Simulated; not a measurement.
Polarisability of the seaborgium ion Sg2+, [Rn] 5f14 6d3 7s1, at imaginary frequency. All-electron calculation, scalar-relativistic Kohn-Sham, LDA (Slater exchange, VWN5 correlation), spin-polarised, spherical densities, finite nucleus; open shells are filled with parallel spins first (spin-orbit coupling, left out, can overturn this in heavy ions); Fermi nuclear charge, rms radius 5.97 fm (estimated from 0.836 A^(1/3) + 0.57 fm). Program: a radial shooting solver on a logarithmic mesh with Libxc functionals. Response by self-consistent Sternheimer equations with the Hartree and adiabatic LDA kernel, the relativistic mass of each level held fixed and spin-orbit coupling left out.

w (hartree)  alpha1(iw) (bohr^3)
0.00266                    21.16
0.0143                     21.14
0.0360                     20.99
0.0697                     20.55
0.118                      19.52
0.186                      17.66
0.280                      14.97
0.413                      11.84
0.605                      8.815
0.892                      6.218
1.35                       4.129
2.12                       2.512
3.59                       1.327
6.94                      0.5381
17.5                      0.1243

Static values: alpha1 = 21.16 bohr^3 (3.136 angstrom^3; uncoupled 34.82). C6 = 178.2, triple-dipole C9 = 2510 atomic units. One-pole (London) frequency 4 C6 / (3 alpha1^2) = 0.531 hartree, against 0.784 for minus the highest occupied eigenvalue.

Time and hardware: the calculation behind this took 2 s on one thread (processor not recorded).
